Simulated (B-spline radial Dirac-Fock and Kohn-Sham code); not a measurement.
# How core holes in Ba²⁺ decay

System: barium as Ba²⁺, 1s2 2s2 2p6 3s2 3p6 3d10 4s2 4p6 4d10 5s2 5p6, inside a Watson sphere of charge -2 and radius 3 Å (a model of the Madelung potential; inside it an electron's potential energy is raised by 9.6 eV).

Input of the calculation (task.json; shells as n, l, electrons):

```json
{"items": [{
  "Z": 56,
  "q": 2,
  "cfg": [[1, 0, 2], [2, 0, 2], [2, 1, 6], [3, 0, 2], [3, 1, 6], [3, 2, 10], [4, 0, 2], [4, 1, 6], [4, 2, 10], [5, 0, 2], [5, 1, 6]],
  "A": 138,
  "rrms": 4.8378,
  "watson": [-2, 3.0],
  "do": ["binding", "quiet", "decay"],
  "holes": ["K", "L1", "L2", "L3", "M1", "M2", "M3", "M4", "M5", "N1", "N2", "N3", "N4", "N5"]
}]}
```

Launch: `python xray_run.py task.json out`

Calculated with a radial atomic solver, using one-electron (LDA, Dirac) transition rates at Dirac-Fock energies.

Partial widths are in eV. Coster-Kronig decay leaves a hole in the same principal shell; its rates are the weakest part of the model, often 1.5 to 2.5 times too large and more for N holes. Holes without an open Auger channel, or with an unreliable SCF state, are not listed.

```csv
hole,radiative,Auger,Coster-Kronig,total,fluorescence yield,lifetime (fs)
K,11.6,1.27,0,12.9,0.901,0.0510
L1,0.205,1.56,1.97,3.74,0.0549,0.176
L2,0.338,2.37,0.581,3.29,0.103,0.200
L3,0.318,2.71,0,3.03,0.105,0.217
M1,0.00605,0.538,10.4,10.9,0.000554,0.0603
M2,0.00592,0.613,4.73,5.35,0.00111,0.123
M3,0.00592,0.646,4.71,5.37,0.00110,0.123
M4,0.000395,0.705,0,0.705,0.000559,0.933
M5,0.000332,0.719,0,0.719,0.000462,0.915
N1,0.000187,0.0866,6.31,6.40,2.92e-05,0.103
N2,0.000394,0.0894,2.24,2.32,0.000170,0.283
N3,0.000311,0.0940,2.59,2.68,0.000116,0.246
N4,1.70e-05,0.0878,0,0.0878,0.000193,7.50
N5,1.50e-05,0.0650,0,0.0650,0.000231,10.1
```
